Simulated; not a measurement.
Gas-phase electronic energies from the program, PBE0-D4/def2-TZVP geometries. CCSD(T)/CBS is the MP2 limit (def2-TZVPP, def2-QZVPP) plus CCSD(T) − MP2 in def2-TZVPP, frozen cores. Functionals use def2-TZVPP. For Se outer-core shells are correlated without core-valence functions, which leaves a few kJ/mol of doubt a bond. Scalar relativity is left out up to krypton. Each species was taken in one conformer, which may not be the lowest.

Reaction (ligand exchange at the Si–O bond): `CCO[SiH2]C` + `CC[SeH]` → `CC[Se][SiH2]C` + ethanol

CCSD(T)/CBS gives +0.30 eV.

Question: Another level gave +0.31 eV. Which?
A. PBE/def2-TZVPP
B. CCSD/def2-TZVPP
C. HF/def2-TZVPP
D. r2SCAN/def2-TZVPP

Answer: D. r2SCAN 0.31, PBE 0.22, CCSD/def2-TZVPP 0.38, HF/def2-TZVPP 0.51 eV.

Largest T1 diagnostic among the species: 0.010.

In def2-TZVPP, CCSD(T) changes the Hartree–Fock value by −0.16 eV (the triples alone add −0.03 eV) and MP2 changes it by −0.20 eV. The D4 term adds −0.04 eV with B3LYP and −0.02 eV with PBE0; it sums over pairs of atoms, weighted by their polarisabilities, and B3LYP, whose exchange is more repulsive, gets the larger term.

B3LYP here is the variant with VWN-RPA as its local correlation; programs differ in this.

CCSD(T)/CBS has its own doubt, a few kJ/mol and more with outer-core shells, so smaller differences from it don't rank the levels.

Wall times of runs on species here (9 to 15 atoms): PBE0-D4/def2-TZVPP single point (4 runs), 2.2 to 8.5 s each on 2 threads, plus one NVIDIA H100 GPU for 2 of the runs; PBE0-D4/def2-TZVP vibrational analysis (2 runs), 63 s to 2.3 min each on 2 threads. The processor was AMD EPYC 7R13 (where recorded). Some hosts and some GPUs were shared, and the program was a development build.
